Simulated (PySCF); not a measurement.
Order these species by their calculated properties.

All species are isolated and taken at one optimised geometry, non-relativistic unless stated; the electronic structure was computed with PySCF and density fitting.

The conformers computed, where there is a choice (atom-mapped SMILES and torsion angles):
- `[CH2:1]=[CH:2][P:3]1[CH:4]=[C:5]1[C:6]([F:7])([F:8])[F:9]`: C1–C2–P3–C4 -159°, C4–C5–C6–F7 -114°
- `[CH2:1]=[CH:2][CH2:3][N:4]([CH3:5])/[N:6]=[CH:7]\[CH3:8]`: C1–C2–C3–N4 144°, C2–C3–N4–C5 83°, C3–N4–N6–C7 -12°
- `[CH2:1]=[CH:2][c:3]1[n:4][s:5][n:6][c:7]1[C:8]#[N:9]`: C1–C2–C3–N4 0°
- `[H]/[N:1]=[CH:2]/[CH:3]=[CH:4]/[NH:5][CH:6]=[O:7]`: N1–C2–C3–C4 180°, C3–C4–N5–C6 180°, C4–N5–C6–O7 0°
- `[H]/[N:4]=[C:3](\[C:2]#[N:1])[c:5]1[cH:6][n:7][cH:8][s:9]1`: C2–C3–C5–C6 0°
- `[CH2:1]=[N:2][CH2:3][O:4][CH2:5][C:6]#[N:7]`: C1–N2–C3–O4 12°, N2–C3–O4–C5 87°, C3–O4–C5–C6 -68°
- `[N:1]#[C:2]/[CH:3]=[CH:4]\[c:5]1[cH:6][n:7][s:8][n:9]1`: C3–C4–C5–C6 0°
- `[F:1][C:2]([F:3])([F:4])[CH2:5][S:6][SiH2:7][SiH3:8]`: F1–C2–C5–S6 169°, C2–C5–S6–Si7 73°, C5–S6–Si7–Si8 159°
- `[CH3:1][O:2][CH2:3][CH2:4][P:5]=[C:6]=[O:7]`: C1–O2–C3–C4 -164°, O2–C3–C4–P5 52°, C3–C4–P5–C6 -31°

Task: Rank by electronic spatial extent ⟨r²⟩ about the centre of nuclear charge, highest first (PBE0/def2-SVPD at GFN2-xTB geometries).
A. `C=CCN(C)/N=C\C`
B. `C=CP1C=C1C(F)(F)F`
C. `C=Cc1nsnc1C#N`
D. `[H]/N=C/C=C/NC=O`
E. `C=C=CCl`

Result: B (1536 bohr²), C (1299 bohr²), D (1143 bohr²), A (1124 bohr²), E (438 bohr²).

Task: By how much do the two ends of that ranking differ?

Result: By 1098 bohr², between `C=CP1C=C1C(F)(F)F` and `C=C=CCl`.

Task: Rank by lowest triplet excitation (Tamm–Dancoff), lowest first (TDA PBE0/def2-SVPD at GFN2-xTB geometries).
A. `C=CCN(C)/N=C\C`
B. `C=C=CCl`
C. `[H]/N=C/C=C/NC=O`
D. `[H]/N=C(\C#N)C1=CN=CS1`
E. `C=CP1C=C1C(F)(F)F`
F. `C=NCOCC#N`

Result: D (2.86 eV), C (3.12 eV), E (3.66 eV), A (3.80 eV), F (4.21 eV), B (4.32 eV).

Task: Give the two extremes of that set in kJ/mol.

Result: `[H]/N=C(\C#N)c1cncs1`: 276 kJ/mol; `C=C=CCl`: 417 kJ/mol.

Task: Rank by static isotropic polarisability, lowest first (PBE0/def2-SVPD at GFN2-xTB geometries).
A. `C=NCOCC#N`
B. `C(=C\C=N\[H])/NC=O`
C. `N#C/C=C\c1cnsn1`
D. `[H]/N=C(\C#N)C1=CN=CS1`

Result: A (61.5 au), B (79.9 au), D (93.8 au), C (96.9 au).

Task: Give the two extremes of that set as polarisability volumes in Å³.

Result: `C=NCOCC#N`: 9.12 Å³; `N#C/C=C\c1cnsn1`: 14.35 Å³.

Task: Rank by smallest rotational constant, highest first (GFN2-xTB).
A. `C=CCN(C)/N=C\C`
B. `FC(F)(F)CS[SiH2][SiH3]`
C. `C=NCOCC#N`
D. `C=C=CCl`
E. `P(=C=O)CCOC`

Result: D (2.696 GHz), C (1.708 GHz), E (1.317 GHz), A (1.122 GHz), B (0.481 GHz).

Task: Rank by lowest singlet excitation, lowest first (TDDFT PBE0/def2-SVPD at GFN2-xTB geometries).
A. `C=C=CCl`
B. `C/C=N\N(CC=C)C`
C. `C=Cc1nsnc1C#N`
D. `C=NCOCC#N`
E. `[H]/N=C(\C#N)c1cncs1`

Result: E (4.10 eV), C (4.44 eV), B (4.55 eV), A (4.84 eV), D (5.01 eV).

Task: Rank by dipole moment, highest first (PBE0/def2-SVPD at GFN2-xTB geometries).
A. `[H]/N=C(\C#N)c1cncs1`
B. `C=Cc1nsnc1C#N`
C. `N#C/C=C\c1cnsn1`
D. `C=NCOCC#N`
E. `C=CP1C=C1C(F)(F)F`
F. `CN(/N=C\C)CC=C`

Result: B (3.41 D), C (3.23 D), D (2.96 D), E (2.69 D), A (2.45 D), F (1.83 D).

Time and hardware: 10 timed runs behind this (inputs of 7 to 20 atoms) needed 4.4 s to 2.1 min of wall time each (median 49 s), on one thread of various Arm Neoverse and Intel Xeon processors (where recorded). Some hosts were shared with other jobs, which can slow a run.
